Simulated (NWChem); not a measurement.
Molecule: C$_{3}$H$_{2}$N$_{2}$O; SMILES N#C/C=N/C=O

```xyz
8

N     -0.0574     2.9759     0.1803
C     -0.1171     1.8364    -0.0175
C     -0.2318     0.4295    -0.3026
N      0.6179    -0.3991     0.1440
C      0.4230    -1.7671    -0.0877
O     -0.5752    -2.3642     0.2017
H     -1.0978     0.1335    -0.9220
H      1.3311    -2.2508    -0.5142
```
Atoms are numbered in this order, from 1.

Program: NWChem. Medium grid unless said otherwise, to which SCAN and Minnesota functionals are sensitive. Geometry: optimised at PBE0/def2-SVP. B3LYP is NWChem's, with the RPA form of VWN correlation. Total energies of different functionals are on different scales.

```csv
level,energy (Ha),highest occupied level (eV),orbital gap (eV),dipole (D)
PBE/def2-TZVP,-299.9693,-6.93,2.69,2.30
B3LYP/def2-TZVP,-300.3111,-8.33,4.83,2.43
Hartree-Fock/def2-TZVP,-298.5974,-12.67,13.38,2.75
M06-2X/def2-TZVP,-300.1891,-10.20,7.93,2.52
r2SCAN/def2-TZVP,-300.1444,-7.27,3.11,2.39
```
